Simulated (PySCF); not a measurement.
A calculated (B97-3, PySCF 2.14, cc-pVDZ-X2C, the spin-free X2C one-electron Hamiltonian (Gaussian nucleus)) atom or ion has these occupied shells.

| shell | electrons | orbital energy (eV) | rms radius, mean of both spins (bohr) |
| --- | --- | --- | --- |
| 1s α | 1 | -134969.4 | 0.0138 |
| 1s β | 1 | -134969.4 | 0.0138 |
| 2s α | 1 | -25926.4 | 0.0561 |
| 2s β | 1 | -25926.3 | 0.0561 |
| 2p α | 3 | -21270.6 | 0.0538 |
| 2p β | 3 | -21270.6 | 0.0538 |
| 3s α | 1 | -6720.7 | 0.143 |
| 3s β | 1 | -6719.9 | 0.143 |
| 3p α | 3 | -5437.1 | 0.150 |
| 3p β | 3 | -5436.2 | 0.150 |
| 3d α | 5 | -4332.1 | 0.138 |
| 3d β | 5 | -4331.2 | 0.138 |
| 4s α | 1 | -1803.4 | 0.307 |
| 4s β | 1 | -1802.8 | 0.307 |
| 4p α | 3 | -1380.5 | 0.333 |
| 4p β | 3 | -1380.0 | 0.333 |
| 4d α | 5 | -962.85 | 0.348 |
| 4d β | 5 | -962.25 | 0.348 |
| 4f α | 7 | -548.32 | 0.340 |
| 4f β | 7 | -547.26 | 0.340 |
| 5s α | 1 | -433.61 | 0.625 |
| 5s β | 1 | -430.92 | 0.625 |
| 5p α | 3 | -297.54 | 0.704 |
| 5p β | 3 | -294.12 | 0.704 |
| 5d α | 5 | -155.96 | 0.825 |
| 5d β | 5 | -151.39 | 0.825 |
| 6s α | 1 | -81.754 | 1.37 |
| 6s β | 1 | -78.529 | 1.37 |
| 6p α | 3 | -47.641 | 1.69 |
| 6p β | 3 | -45.367 | 1.69 |
| 5f α | 7 | -29.162 | 1.23 |
| 5f β | 2 | -26.200 | 1.23 |
| 7p α | 1 | -13.117 | 4.28 |

(1) Name the element and its charge.

Answers

(1) Cf(2+) (californium, charge +2), in [Rn] 5f9 7p1, one real determinant (an excited configuration).

Run time: the PySCF run behind this needed 2.7 s on one thread of Intel Xeon 6975P-C. The host was shared with other jobs. Work shared with other runs, such as the integrals, isn't counted.
